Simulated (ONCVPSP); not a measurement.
# At (Z = 85): excitation energies, all-electron against ONCV

| Item | Value |
| --- | --- |
| Element | At (Z = 85) |
| Generator | ONCVPSP 4.0.1 |
| Type | optimised norm-conserving Vanderbilt (ONCV) |
| Functional | PBEsol |
| Relativity | non-relativistic |
| Frozen core | [Kr] 4d10 4f14 |
| Valence charge | 25 |
| Reference configuration | 5s2 5p6 5d10 6s2 6p5 |
| Partial waves | 5s+6s: rc 1.45 bohr, ncon 4, nbas 7, qcut 10.8 1/bohr, 2 projectors; 5p+6p: rc 1.70 bohr, ncon 4, nbas 9, qcut 7.1 1/bohr, 2 projectors; 5d: rc 1.45 bohr, ncon 4, nbas 9, qcut 12.7 1/bohr, local |
| Local potential | the d channel |
| Core correction | none |

Energies are relative to the spin-unpolarised reference configuration 5s2 5p6 5d10 6s2 6p5; without spin polarisation the order of configurations can differ from experiment.

```tsv
valence configuration	charge	ΔE all-electron (eV)	error AE − PS (meV)
5s2 5p6 5d10 6s2 6p2	+3	56.564	-2.3
5s2 5p6 5d9 6s2 6p6	0	39.804	+12
```

What are ΔE and the potential's error for 5s2 5p6 5d10 6s2 6p4?

ΔE = 10.579 eV all-electron; the error (AE − PS) is -0.1 meV.

What are ΔE and the potential's error for 5s2 5p6 5d10 6s2 6p3?

ΔE = 29.215 eV all-electron; the error (AE − PS) is -0.6 meV.

Levels in the configuration 5s2 5p6 5d9 6s2 6p6:

| level | all-electron (eV) | pseudo (eV) |
| --- | --- | --- |
| 5s | -154.321 | -154.268 |
| 5p | -115.227 | -115.219 |
| 5d | -49.574 | -49.548 |
| 6s | -16.570 | -16.564 |
| 6p | -7.764 | -7.763 |

The ONCVPSP run behind this took 3.9 s on one thread (processor not recorded).
